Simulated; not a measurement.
`[SeH]C1=NCO1` + `[CH3][Zn][F]` → `[F][Zn][CH2][SeH]` + `C1=NCO1`  (formal exchange of groups at the Se–C bond)

Program: an electronic-structure code. Geometries: PBE0-D4/def2-TZVP. ΔE: electronic, gas phase. CCSD(T)/CBS is the MP2 limit (def2-TZVPP, def2-QZVPP) plus CCSD(T) − MP2 in def2-TZVPP, frozen cores. For Se outer-core shells are correlated without core-valence functions, which leaves a few kJ/mol of doubt a bond. Scalar relativity is left out up to krypton. One conformer a species, not always the lowest.

```
            species  HF/def2-TZVPP energy (Eh)
     `[SeH]C1=NCO1`                -2606.65072
     `[CH3][Zn][F]`                -1916.94305
`[F][Zn][CH2][SeH]`                -4316.77877
          `C1=NCO1`                 -206.81021
```

Work out ΔE.

ΔE = (-4316.77877) + (-206.81021) − (-2606.65072) − (-1916.94305) = 0.00479 Eh = +3.0 kcal/mol. CCSD(T)/CBS gives +4.9 kcal/mol.

Largest T1 diagnostic among the species: 0.016.

In def2-TZVPP, CCSD(T) changes the Hartree–Fock value by +2.2 kcal/mol (the triples alone add +0.5 kcal/mol) and MP2 changes it by +3.5 kcal/mol. From PBE to PBE0 (25 % exact exchange), in def2-TZVPP and without D4, ΔE moves by −1.0 kcal/mol.

Wall-clock times of runs on species here (6 to 8 atoms): PBE0-D4/def2-TZVPP single point (4 runs), 0.75 to 3.1 s each; CCSD(T)/def2-TZVPP single point (2 runs), 31 s to 2.2 min each. They ran on 2 to 4 threads of Arm Neoverse V1 or Intel Xeon 6975P-C (where recorded). Some hosts were shared, and the program was a development build.
